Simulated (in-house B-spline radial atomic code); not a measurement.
Orbital energies and mean radii along the 30-electron series, configuration [Ar] 3d10 4s2. The effective charge is n√(-2ε), a non-relativistic measure. Computed with a radial B-spline atomic code at the basis-set limit: Dirac-Hartree-Fock, average of the configuration, finite nuclei.

For ions that NIST doesn't list, the configuration is carried over from the isoelectronic series.

| ion | Z | energy of 2p1/2 (Eh) | mean radius of 2p1/2 (bohr) | energy of 2p3/2 (Eh) | mean radius of 2p3/2 (bohr) | energy of 4s1/2 (Eh) | mean radius of 4s1/2 (bohr) | energy of 3p1/2 (Eh) | mean radius of 3p1/2 (bohr) | effective charge of 2p1/2 |
| --- | --- | --- | --- | --- | --- | --- | --- | --- | --- | --- |
| Lr73+ | 103 | -1264.87 | 0.037295 | -1012.31 | 0.049027 | -231.57 | 0.24 | -453.92 | 0.11278 | 100.59 |
| Rf74+ | 104 | -1301.48 | 0.036589 | -1035.56 | 0.048479 | -238.28 | 0.23633 | -467.26 | 0.11092 | 102.04 |
| Db75+ | 105 | -1339.05 | 0.03589 | -1059.08 | 0.047943 | -245.12 | 0.23273 | -480.92 | 0.10909 | 103.5 |
| Sg76+ | 106 | -1377.62 | 0.0352 | -1082.89 | 0.047416 | -252.1 | 0.2292 | -494.9 | 0.10729 | 104.98 |
| Bh77+ | 107 | -1417.22 | 0.034516 | -1106.98 | 0.0469 | -259.23 | 0.22573 | -509.21 | 0.10551 | 106.48 |
| Hs78+ | 108 | -1457.91 | 0.033839 | -1131.35 | 0.046393 | -266.52 | 0.22231 | -523.87 | 0.10376 | 108 |
| Mt79+ | 109 | -1499.72 | 0.033169 | -1156.01 | 0.045895 | -273.94 | 0.21896 | -538.88 | 0.10203 | 109.53 |
| Ds80+ | 110 | -1542.71 | 0.032505 | -1180.95 | 0.045407 | -281.53 | 0.21566 | -554.27 | 0.10032 | 111.09 |
| Rg81+ | 111 | -1586.95 | 0.031847 | -1206.17 | 0.044927 | -289.28 | 0.21241 | -570.04 | 0.098634 | 112.67 |
| Cn82+ | 112 | -1632.48 | 0.031193 | -1231.67 | 0.044456 | -297.2 | 0.20921 | -586.22 | 0.096967 | 114.28 |

Task: How does the screening of 2p1/2 change?

Result: Z less the effective charge goes from 2.41 at Z = 103 to -2.28 at Z = 112.

Timing: 10 timed runs behind this took 0.34 to 0.86 s of wall time each (median 0.51 s), on one thread (processor not recorded).
